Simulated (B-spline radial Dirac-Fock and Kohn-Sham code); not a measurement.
# Form factor and incoherent scattering function of Am⁴²⁺

System: the Am⁴²⁺ ion, configuration 1s2 2s2 2p6 3s2 3p6 3d10 4s2 4p6 4d10 4f7.

The run's input, task.json:

```json
{"items": [{
  "Z": 95,
  "q": 42,
  "cfg": [[1, 0, 2], [2, 0, 2], [2, 1, 6], [3, 0, 2], [3, 1, 6], [3, 2, 10], [4, 0, 2], [4, 1, 6], [4, 2, 10], [4, 3, 7]],
  "A": 243,
  "rrms": 5.9048,
  "do": ["scatter"],
  "s": [0.0, 0.05, 0.1, 0.15, 0.2, 0.25, 0.3, 0.35, 0.4, 0.45, 0.5, 0.6, 0.7, 0.8, 0.9, 1.0, 1.1, 1.2, 1.4, 1.6, 1.8, 2.0, 2.5, 3.0, 3.5, 4.0, 5.0, 6.0],
  "pz": [0, 0.1, 0.2, 0.3, 0.4, 0.5, 0.6, 0.8, 1.0, 1.2, 1.4, 1.6, 1.8, 2.0, 2.5, 3.0, 4.0, 5.0, 7.0, 10.0, 15.0, 20.0, 30.0, 40.0, 60.0, 100.0],
  "hv_scatter": [1000, 5000, 20000, 30000, 50000, 100000, 500000, 1000000]
}]}
```

Launch: `python xray_run.py task.json out`

Method: Dirac-Fock orbitals of the configuration average with a finite nucleus. Computed with a B-spline atomic structure program. f₀ is the Fourier transform of the spherical electron density, S the Waller-Hartree incoherent function, and s = sin θ/λ. The electron scattering factor follows from the Mott-Bethe formula f_e = 0.023934 Å⁻¹·(Z − f₀)/s².

```tsv
s (Å⁻¹)	f₀	S	f_e (Å)
0	53.000	0.000	–
0.05	52.942	0.042	402.644
0.1	52.770	0.169	101.074
0.15	52.484	0.379	45.226
0.2	52.087	0.668	25.677
0.25	51.584	1.034	16.626
0.3	50.978	1.470	11.707
0.35	50.276	1.973	8.738
0.4	49.485	2.535	6.809
0.45	48.610	3.150	5.483
0.5	47.660	3.812	4.532
0.6	45.568	5.246	3.286
0.7	43.277	6.784	2.526
0.8	40.857	8.376	2.025
0.9	38.375	9.980	1.673
1	35.896	11.565	1.415
1.1	33.473	13.109	1.217
1.2	31.153	14.597	1.061
1.4	26.950	17.386	0.831
1.6	23.449	19.936	0.669
1.8	20.667	22.279	0.549
2	18.527	24.447	0.458
2.5	15.104	29.181	0.306
3	12.946	32.965	0.218
3.5	11.086	35.906	0.164
4	9.368	38.211	0.128
5	6.770	41.630	0.084
6	5.380	44.089	0.060
```

f₀ starts at the number of electrons, 53, and has fallen to half at s ≈ 1.43 Å⁻¹. The sum of ⟨r²⟩ over the electrons is 3.137 bohr². For an ion f_e diverges as s goes to zero, because of the net charge.
